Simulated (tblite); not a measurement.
A tight-binding relaxation on `[AsH3+][BH2-]c1cccs1`.

Computed with GFN2-xTB geometry optimisation, gas phase (tblite 0.8.0). Start geometry: from a force field or distance geometry. The input is one job of a driver script: a line of settings, then coordinates in Å.

Command:
```bash
OMP_NUM_THREADS=1 python probes_run.py task.json out
```

Input:
```
{"job": {"kind": "relax", "xc": "GFN2-xTB", "basis": "xTB"}, "charge": 0, "multiplicity": 1}
As    -2.316400     0.972000    -0.257300
B     -1.326700    -0.310100     0.970400
C      0.160900    -0.498700     0.467300
C      1.226600     0.340800     0.747100
C      2.402700    -0.036100     0.098800
C      2.250100    -1.142000    -0.736600
S      0.658700    -1.655600    -0.641600
H     -2.213500     0.218900    -1.614300
H     -3.726700     0.997100     0.426700
H     -1.454000     2.260900    -0.102600
H     -1.882200    -1.369400     0.985900
H     -1.315700     0.124400     2.088400
H      1.160500     1.185000     1.432600
H      3.342500     0.498100     0.200500
H      3.028800    -1.577200    -1.338900
```

Output:
```
step      E/eV     max force
  0    -527.69439    2.441
  1    -528.02042    1.990
  2    -528.35131    1.227
  3    -528.61039    1.684
  4    -528.81606    1.447
  5    -528.94637    0.910
  6    -528.98991    0.615
  7    -529.03257    0.603
  8    -529.09684    0.658
  9    -529.13645    0.488
... (60 lines left out)
 70    -529.22228    0.027
 71    -529.22237    0.026
 72    -529.22246    0.022
 73    -529.22255    0.026
 74    -529.22266    0.031
 75    -529.22279    0.027
 76    -529.22289    0.023
 77    -529.22292    0.011
 78    -529.22294    0.010
 79    -529.22295    0.007
```

«max force» is the largest atomic force in eV/Å.

From which step on does the largest force stay under 0.1 eV/Å, and how much energy is left to gain from there?

From step 40 (0.098 eV/Å), 15.9 meV above the end.

Summary of the converged run: energy lowered by 35.2 kcal/mol over 79 steps; largest atomic force 0.007 eV/Å at the end.

Where do the atoms end?

0.402 Å rms from the input after alignment:
```
atom  x, y, z in Å
As1   -2.2538    0.8213   -0.0910
B2    -1.2119   -0.6404    1.3879
C3     0.1670   -0.5846    0.6560
C4     1.1948    0.3078    0.8224
C5     2.3076    0.0811   -0.0126
C6     2.1287   -0.9910   -0.8285
S7     0.6025   -1.7358   -0.5797
H8    -1.9693    0.4012   -1.4874
H9    -3.5094    1.5488   -0.5183
H10   -1.4331    2.0498   -0.2544
H11   -1.8700   -1.6089    1.2532
H12   -1.3076   -0.0380    2.3972
H13    1.1518    1.1011    1.5514
H14    3.1974    0.6865   -0.0081
H15    2.8011   -1.3909   -1.5620
```

The run took 0.97 s wall on an Arm Neoverse N1 with one thread, shared host with 64 logical CPUs at a one-minute load of 60.
Labels such as C1 count atoms from 1, the log's own numbers from 0.
